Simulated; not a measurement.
`CB(C)[SiH2]Cl` + NH₃ → `CB(N)[SiH2]Cl` + CH₄  (ligand exchange at a B–C bond)

Gas-phase electronic energies from the program, PBE0-D4/def2-TZVP geometries. CCSD(T)/CBS adds triple-zeta CCSD(T) − MP2 to the extrapolated MP2 energy (def2 sets, frozen cores). This one scheme is used for every species. Functionals use def2-TZVPP. B3LYP here is the variant with VWN-RPA as its local correlation; programs differ in this. Each species was taken in one conformer, which may not be the lowest.

```tsv
level	ΔE (kcal/mol)	difference from CCSD(T)/CBS
r2SCAN-D4	-33.5	-0.4
B3LYP-D4	-34.3	-1.2
ωB97M-V	-33.5	-0.4
B2PLYP	-34.6	-1.5
PBE	-33.6	-0.5
B3LYP	-34.6	-1.5
HF/def2-TZVPP	-33.7	-0.6
MP2/def2-TZVPP	-34.1	-1.0
SCS-MP2/def2-TZVPP	-34.2	-1.1
CCSD/def2-TZVPP	-33.4	-0.3
CCSD(T)/def2-TZVPP	-33.7	-0.6
HF/def2-QZVPP	-33.6	-0.5
MP2/def2-QZVPP	-33.7	-0.6
HF/CBS(def2)	-33.6	-0.5
MP2/CBS(def2)	-33.5	-0.4
CCSD/CBS(def2)	-32.8	0.3
CCSD(T)/CBS	-33.1	0
```

Largest T1 diagnostic among the species: 0.011.

CCSD(T)/CBS has its own doubt, a few kJ/mol and more with outer-core shells, so smaller differences from it don't rank the levels.

Wall-clock times of runs on species here (4 to 13 atoms): B97M-V/def2-TZVPP single point (2 runs), 1 to 1.2 s each on 2 threads; CCSD(T)/def2-TZVPP single point (4 runs), 0.55 s to 4.1 min each on 2 to 4 threads. They ran on various AMD EPYC and Arm Neoverse processors (where recorded). Some hosts were shared, and the program was a development build.
